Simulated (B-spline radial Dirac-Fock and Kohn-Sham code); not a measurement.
These are calculated numbers from a radial B-spline solver; the model is relativistic Hartree-Fock (Dirac-Fock) wave functions, averaged over the configuration.

Q: This computed X-ray form factor belongs to an atom or ion in its tabulated ground configuration. Which?

| sin θ/λ (Å⁻¹) | f₀ |
| --- | --- |
| 0.09 | 88.107 |
| 0.15 | 85.003 |
| 0.18 | 83.046 |
| 0.29 | 74.694 |
| 0.47 | 61.586 |
| 0.65 | 51.827 |
| 0.9 | 42.036 |
| 1.24 | 32.700 |
| 2.81 | 14.075 |

A: Es⁹⁺, with 90 electrons in [Rn] 5f4. f₀ tends to the number of electrons as s goes to zero, which the first rows give only roughly, and the rate of fall reflects the nuclear charge, 99.

Q: This computed X-ray form factor belongs to an atom or ion in its tabulated ground configuration. Which?

| sin θ/λ (Å⁻¹) | f₀ |
| --- | --- |
| 0.05 | 16.992 |
| 0.25 | 16.797 |
| 0.45 | 16.356 |
| 1.8 | 10.268 |
| 2 | 9.425 |
| 2.5 | 7.742 |
| 3.5 | 5.834 |
| 4 | 5.234 |
| 5 | 4.180 |

A: Tb⁴⁸⁺, with 17 electrons in [Ne] 3s2 3p5. f₀ tends to the number of electrons as s goes to zero, which the first rows give only roughly, and the rate of fall reflects the nuclear charge, 65.

Q: This computed X-ray form factor belongs to an atom or ion in its tabulated ground configuration. Which?

```csv
sin θ/λ (Å⁻¹),f₀
0.05,19.933
0.15,19.407
0.3,17.790
0.4,16.340
1,8.430
1.1,7.717
1.4,6.332
2.5,3.586
6,1.059
```

A: As¹³⁺, with 20 electrons in [Ar] 3d2. f₀ tends to the number of electrons as s goes to zero, which the first rows give only roughly, and the rate of fall reflects the nuclear charge, 33.
